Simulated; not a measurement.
CH$_{6}$FInO$_{3}$, singlet, geometry from GFN2-xTB (such geometries of metal compounds can be far from the true shape) (all electrons, no relativity); the program with CASSCF(4,6)/STO-3G.

Here is a job for the program.
Input:
```yaml
crystal:
  periodic: [false, false, false]
  atoms:
    - {symbol: In, position_ang: [-0.10833122, 0.38562212, -0.16858077]}
    - {symbol: F, position_ang: [0.92716693, 2.05658413, -0.32050816]}
    - {symbol: O, position_ang: [-1.07757878, 0.33140623, 1.51139452]}
    - {symbol: H, position_ang: [-1.05695009, 1.19728144, 1.91568230]}
    - {symbol: O, position_ang: [-0.60371022, -0.37449723, -1.89089283]}
    - {symbol: H, position_ang: [-0.53461274, 0.28048032, -2.58330129]}
    - {symbol: C, position_ang: [0.63991265, -2.42068372, 1.43341660]}
    - {symbol: O, position_ang: [0.77090946, -1.76671603, 0.17678894]}
    - {symbol: H, position_ang: [-0.35091778, -2.26530548, 1.86421398]}
    - {symbol: H, position_ang: [1.38639581, -1.98480997, 2.09643603]}
    - {symbol: H, position_ang: [0.83731305, -3.48914481, 1.31266513]}
    - {symbol: H, position_ang: [0.12605945, -2.14068370, -0.43948920]}
basis:
  gaussian:
    orbitals: STO-3G
hamiltonian:
  xc: hf
magnetization: {spin_polarized: false}
correlation: {active_space: {window: {electrons: 4, orbitals: 6}}}
```

What the program printed (banner, timings and long lists left out):

```
Functional definition: HF
822 factors; integrals over basis functions are off by at most 6.9e-5 eV
mean field evaluation 1: about -164442.7244 eV, gradient 3.4e1 eV
mean field evaluation 2: about -164442.9078 eV, gradient 3.5e1 eV
mean field evaluation 4: about -164448.0662 eV, gradient 2.1e0 eV
mean field evaluation 8: about -164448.0868 eV, gradient 3.4e-4 eV
mean field -164448.08679870 eV, -6043.3557229357 hartree, gradient 9.4e-6 eV, S^2 0.000000; 0 other end points of the search recorded, 0 dependent functions left out
reference -164448.08679870 eV, -6043.3557229357 hartree; 47, 47 occupied and 11, 11 virtual orbitals, 822 factors
state -164449.24053585 eV, -6043.3981219937 hartree
2 active orbitals were swapped for others, from the solution at -164449.16394714 eV, -6043.3953074104 hartree to that at -164449.21049435 eV, -6043.3970179889 hartree; typed "places" are swapped only where nearly empty or full, and so, without "given_window_search", are "orbital_numbers", "shells" and a window whose orbitals a file names under [Active]
2 active orbitals were swapped for others, from the solution at -164449.21049435 eV, -6043.3970179889 hartree to that at -164449.24053585 eV, -6043.3981219937 hartree; typed "places" are swapped only where nearly empty or full, and so, without "given_window_search", are "orbital_numbers", "shells" and a window whose orbitals a file names under [Active]
Total energy: -164449.24053585 eV, -6043.3981219937 hartree
```
